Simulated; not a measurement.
Reaction (ligand exchange at the Si–N bond): `C[SiH](F)[SiH2]N` + H₂S → `C[SiH](F)[SiH2]S` + NH₃

Gas-phase electronic energies from the program, PBE0-D4/def2-TZVP geometries. CCSD(T)/CBS is the MP2 limit (def2-TZVPP, def2-QZVPP) plus CCSD(T) − MP2 in def2-TZVPP, frozen cores. This one scheme is used for every species. DFT in def2-TZVPP. Each species was taken in one conformer, which may not be the lowest.

| species | PBE-D4 energy (Eh) |
| --- | --- |
| `C[SiH](F)[SiH2]N` | -776.18315 |
| H₂S | -399.22838 |
| `C[SiH](F)[SiH2]S` | -1118.91101 |
| NH₃ | -56.51101 |

Question: Work out ΔE.

Answer: ΔE = (-1118.91101) + (-56.51101) − (-776.18315) − (-399.22838) = -0.01049 Eh = -6.6 kcal/mol. CCSD(T)/CBS gives -4.9 kcal/mol.

Largest T1 diagnostic among the species: 0.012.

In def2-TZVPP, CCSD(T) changes the Hartree–Fock value by −2.1 kcal/mol (the triples alone add −0.6 kcal/mol) and MP2 changes it by −2.8 kcal/mol. The D4 term adds −0.8 kcal/mol with B3LYP and −0.5 kcal/mol with PBE0; it sums over pairs of atoms, weighted by their polarisabilities, and B3LYP, whose exchange is more repulsive, gets the larger term.

B3LYP here is the variant with VWN-RPA as its local correlation; programs differ in this.

Wall-clock times of runs on species here (3 to 13 atoms): PBE0-D4/def2-TZVPP single point (4 runs), 0.25 to 4.3 s each; CCSD(T)/def2-TZVPP single point (4 runs), 0.3 s to 4.4 min each. They ran on 2 to 4 threads of various AMD EPYC, Arm Neoverse and Intel Xeon processors (where recorded). Some hosts were shared with other jobs. The program was a development build.
